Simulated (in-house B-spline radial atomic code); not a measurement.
Orbital energies and mean radii along the 41-electron series, configuration [Kr] 4d5. The effective charge is n√(-2ε), a non-relativistic measure. Computed with a radial B-spline atomic code at the basis-set limit: Dirac-Hartree-Fock, average of the configuration, finite nuclei.

For ions that NIST doesn't list, the configuration is carried over from the isoelectronic series.

| ion | Z | energy of 3d3/2 (Eh) | mean radius of 3d3/2 (bohr) | energy of 4p3/2 (Eh) | mean radius of 4p3/2 (bohr) | energy of 4p1/2 (Eh) | mean radius of 4p1/2 (bohr) | effective charge of 3d3/2 |
| --- | --- | --- | --- | --- | --- | --- | --- | --- |
| Sg65+ | 106 | -348.91 | 0.11026 | -182.79 | 0.26164 | -206.99 | 0.23112 | 79.249 |
| Bh66+ | 107 | -358.21 | 0.10889 | -187.87 | 0.25832 | -213.44 | 0.2274 | 80.298 |
| Hs67+ | 108 | -367.63 | 0.10756 | -193.01 | 0.25507 | -220.04 | 0.22374 | 81.347 |
| Mt68+ | 109 | ? | ? | ? | ? | ? | ? | ? |
| Ds69+ | 110 | ? | ? | ? | ? | ? | ? | ? |
| Rg70+ | 111 | -396.67 | 0.10372 | -208.9 | 0.24574 | -240.75 | 0.21313 | 84.499 |
| Cn71+ | 112 | -406.62 | 0.10249 | -214.34 | 0.24277 | -247.98 | 0.20971 | 85.552 |
| Fl73+ | 114 | -426.9 | 0.10011 | -225.45 | 0.23701 | -262.95 | 0.20301 | 87.66 |
| Mc74+ | 115 | -437.24 | 0.098948 | -231.11 | 0.23423 | -270.71 | 0.19973 | 88.715 |
| Lv75+ | 116 | ? | ? | ? | ? | ? | ? | ? |
| Ts76+ | 117 | -458.32 | 0.096696 | -242.67 | 0.22882 | -286.81 | 0.1933 | 90.828 |
| Og77+ | 118 | -469.06 | 0.095602 | -248.56 | 0.22621 | -295.17 | 0.19015 | 91.887 |

Problem. Fill in the row of Mt68+.

Solution. energy of 3d3/2 (Eh): -377.18; mean radius of 3d3/2 (bohr): 0.10625; energy of 4p3/2 (Eh): -198.23; mean radius of 4p3/2 (bohr): 0.25189; energy of 4p1/2 (Eh): -226.78; mean radius of 4p1/2 (bohr): 0.22014; effective charge of 3d3/2: 82.397.

Problem. Fill in the row of Ds69+.

Solution. energy of 3d3/2 (Eh): -386.86; mean radius of 3d3/2 (bohr): 0.10498; energy of 4p3/2 (Eh): -203.53; mean radius of 4p3/2 (bohr): 0.24878; energy of 4p1/2 (Eh): -233.68; mean radius of 4p1/2 (bohr): 0.21661; effective charge of 3d3/2: 83.447.

Problem. Fill in the row of Lv75+.

Solution. energy of 3d3/2 (Eh): -447.72; mean radius of 3d3/2 (bohr): 0.097811; energy of 4p3/2 (Eh): -236.86; mean radius of 4p3/2 (bohr): 0.2315; energy of 4p1/2 (Eh): -278.66; mean radius of 4p1/2 (bohr): 0.19649; effective charge of 3d3/2: 89.771.

Problem. How does the screening of 3d3/2 change?

Solution. Z less the effective charge goes from 26.75 at Z = 106 to 26.11 at Z = 118.

Timing: 12 timed runs behind this needed 0.52 to 0.93 s of wall time each (median 0.68 s), on one thread (processor not recorded).
